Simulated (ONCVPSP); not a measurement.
# Building the ONCV potential for tungsten (BLYP, scalar-relativistic).

tungsten, optimised norm-conserving Vanderbilt (ONCV), made with ONCVPSP 4.0.1 (BLYP, scalar-relativistic). Core [Xe] 4f14, reference 5d4 6s1.75 6p0.25. Waves: 6s: rc 2.25 bohr, ncon 4, nbas 8, qcut 2.7 1/bohr, 1 projector; 6p: rc 3.05 bohr, ncon 4, nbas 7, qcut 2.7 1/bohr, 2 projectors, debl 1.7 Ha; 5d: rc 2.10 bohr, ncon 4, nbas 9, qcut 7.7 1/bohr, 2 projectors, debl 1.3 Ha. Local part: polynomial inside 1.70 bohr (lpopt 5, dvloc0 0 Ha). Core correction: Teter function, fcfact 3.5, rcfact 1.6.

All-electron outer shells of the reference configuration (BLYP, scalar-relativistic, ld1.x):

```
shell  level (eV)  outermost node (bohr)  outermost maximum (bohr)
   5p      -43.45                   0.57                      1.09
   4f      -33.40                      –                      0.43
   6s       -5.89                   1.28                      2.64
   5d       -4.72                   0.63                      1.50
   6p       -1.50                   1.54                      3.75
```

Question: Does the generator finish with these settings?

Answer: No. ONCVPSP 4.0.1 stopped with "ERROR pspot: first pseudo wave function has node, program will stop": the optimised pseudo-wave of the first projector has a node, so the radial equation cannot be inverted for a potential. It happened in the s channel.

The ONCVPSP run behind this lasted 0.55 s of wall time on one thread (processor not recorded).
